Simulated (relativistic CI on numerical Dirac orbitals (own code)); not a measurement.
Method of calculation: Dirac-Coulomb-Breit CI, KLI orbitals optimised for each configuration, model QED, unscaled Slater integrals (own radial code, finite nucleus).

Configurations in the expansion (outside the closed core 1s2): 2s, 2p, 3s, 3p, 3d, 4s, 4p, 4d, 4f, 5s, 5p, 5d, 5f, 5g, 6s, 6p, 6d. Levels of other configurations are missing.

At this charge energies of transitions that change n are usually good to better than 1 %, and those within a shell (Δn = 0) to a few per cent.

Outline of the computed level scheme of Mt CVII. Lowest level of each configuration: 2s ²S1/2 at 0.0 eV; 2p ²P°1/2 at 322.3 eV; 3s ²S1/2 at 29575.7 eV; 3p ²P°1/2 at 29648.6 eV; 3d ²D3/2 at 32659.2 eV; 4s ²S1/2 at 39412.8 eV; 4p ²P°1/2 at 39440.0 eV; 4d ²D3/2 at 40685.8 eV; 4f ²F°5/2 at 40965.9 eV.

Some strong electric-dipole decays among the lowest 15 levels: 3d ²D3/2 → 2p ²P°1/2 (9.0e+15 s⁻¹); 3d ²D5/2 → 2p ²P°3/2 (8.2e+15 s⁻¹); 3p ²P°1/2 → 2s ²S1/2 (5.2e+15 s⁻¹); 4d ²D3/2 → 2p ²P°1/2 (3.5e+15 s⁻¹); 4d ²D5/2 → 2p ²P°3/2 (2.7e+15 s⁻¹); 3s ²S1/2 → 2p ²P°3/2 (2.0e+15 s⁻¹); 4p ²P°1/2 → 2s ²S1/2 (2.0e+15 s⁻¹); 4f ²F°5/2 → 3d ²D3/2 (1.8e+15 s⁻¹).

Timing: the run behind this took 0.96 s of wall time on one thread (processor not recorded).
